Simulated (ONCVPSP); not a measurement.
# Configuration tests for Sr (Z = 38) (ONCV)

ONCVPSP 4.0.1 input, shortened (lines: element, Z, core and valence counts, functional; n l f; lmax; l rc ep ncon nbas qcut; lloc lpopt rc5 dvloc0; l nproj debl; icmod fcfact rcfact), PBE, scalar-relativistic:

```
  Sr 38.00    6    4        4      upf
    1    0    2.00
    2    0    2.00
    2    1    6.00
    3    0    2.00
    3    1    6.00
    3    2   10.00
    4    0    2.00
    4    1    6.00
    4    2    0.50
    5    0    1.50
    2
    0    1.80    0.00    4    7    6.60
    1    2.50    0.00    4    8    6.70
    2    2.30    0.00    4    9    4.00
    4    5    1.10    0.00
    0    3    1.90
    1    2    0.90
    2    1    0.80
    3    4.25    1.15
```

Energies are relative to the spin-unpolarised reference configuration 4s2 4p6 4d0.5 5s1.5; without spin polarisation the order of configurations can differ from experiment. Not all tests gave a result: 1 of 4 tests not solved or not reliable.

| valence configuration | charge | ΔE all-electron (eV) | error AE − PS (meV) |
| --- | --- | --- | --- |
| 4s2 4p6 4d0 5s2 | 0 | -1.146 | +0.8 |
| 4s2 4p6 4d0 5s1 | +1 | 4.739 | +0.9 |
| 4s2 4p6 4d1 5s0 | +1 | 6.503 | -1.8 |

Levels in the configuration 4s2 4p6 4d0 5s2:

| level | all-electron (eV) | pseudo (eV) |
| --- | --- | --- |
| 4s | -40.900 | -40.885 |
| 4p | -22.822 | -22.811 |
| 5s | -3.526 | -3.526 |

Time and hardware: the ONCVPSP run behind this took 3.1 s of wall time on one thread (processor not recorded).
